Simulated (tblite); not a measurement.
All values are computed: GFN2-xTB (tblite) harmonic vibrations without scaling, gas phase. This tight-binding method is rough: wavenumbers can miss measured ones by several per cent, in bad cases by 10 to 20. Modes of hydrogen on phosphorus and silicon can be 10 to 20 % off. One conformer each. Thermal functions are those of the rigid rotor and harmonic oscillator, without mixing of conformers.

**Question.** Order these by their heat capacity Cp at 500 K, highest first (J/(mol K)).
A. `C=C[P@](C)(=O)CC` (C5H11OP)
B. `N[Si@@H]1COC[SiH2]N1` (C2H10N2OSi2)
C. `C=C(F)C(=O)CC` (C5H7FO)
D. `C=C[C@H](OC)C(F)F` (C5H8F2O)
E. `CC(C)P1(=O)CC1` (C5H11OP)
F. `C/N=C/C(=C\[S-])C(=O)O` ([C5H6NO2S]-)
G. `P` (PH3)

**Answer.** B (233.5), A (222.9), E (217.7), F (206.5), D (204.6), C (177.3), G (45.4).

```tsv
SMILES	atoms	mass (u)	symmetry number	modes under 300 cm⁻¹	ZPE (kJ/mol)	S translation (J/(mol K))	S rotation	S vibration	S	Cp
N[Si@@H]1COC[SiH2]N1	17	134.03	1	7	326.9	180.7	126.5	199.2	506.3	233.5
C=C[P@](C)(=O)CC	18	118.05	1	8	387.5	179.1	124.4	197.6	501.1	222.9
CC(C)P1(=O)CC1	18	118.05	1	7	394.3	179.1	123.7	175.8	478.6	217.7
C/N=C/C(=C\[S-])C(=O)O	15	144.01	1	7	269.9	181.6	132.4	192.5	506.5	206.5
C=C[C@H](OC)C(F)F	16	122.05	1	6	319.3	179.5	126.1	182.6	488.2	204.6
C=C(F)C(=O)CC	14	102.05	1	5	282.0	177.3	122.1	144.9	444.2	177.3
P	4	34.00	3	0	62.8	163.6	62.4	4.3	230.3	45.4
```

Entropies and Cp are for 500 K and 1 bar.

Timing: 6 of the runs behind this (GFN2-xTB harmonic vibrations; inputs of 4 to 18 atoms) took 0.02 to 1.1 s of wall time each (median 0.48 s), on one thread of various Arm Neoverse processors. The hosts were shared with other jobs.
